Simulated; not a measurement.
Ca IV, 17 electrons, occupied as [Ne] 3s2 3p5.

Calculated with a radial shooting solver on a logarithmic mesh with Libxc functionals: scalar-relativistic Kohn-Sham, PBE, spin-unpolarised, spherical densities, point nucleus.

Energy parts (eV):
part                      energy
total                 -18443.203
kinetic                18570.551
electron-nucleus      -43231.215
Hartree                 7170.944
exchange-correlation    -953.483

Orbitals (lengths in bohr, moments of r in powers of bohr):
| orbital | occ. | eigenvalue (eV) | <1/r> | <r> | <r^4> |
|---|---|---|---|---|---|
| 1s | 2 | -3986.094 | 19.74 | 0.07684 | 0.0001626 |
| 2s | 2 | -450.0390 | 4.050 | 0.3640 | 0.04366 |
| 2p | 6 | -370.5294 | 3.953 | 0.3274 | 0.03660 |
| 3s | 2 | -79.3439 | 1.244 | 1.124 | 3.324 |
| 3p | 5 | -59.6673 | 1.130 | 1.206 | 4.819 |

The highest occupied level is 3p at -59.667 eV. Summed over all electrons, <r^2> = 12.50 bohr^2, which gives a Langevin (diamagnetic) susceptibility term of -9.9 x 10^-6 cm^3/mol.

Cost: the run behind this took 0.06 s of wall time on one thread (processor not recorded).
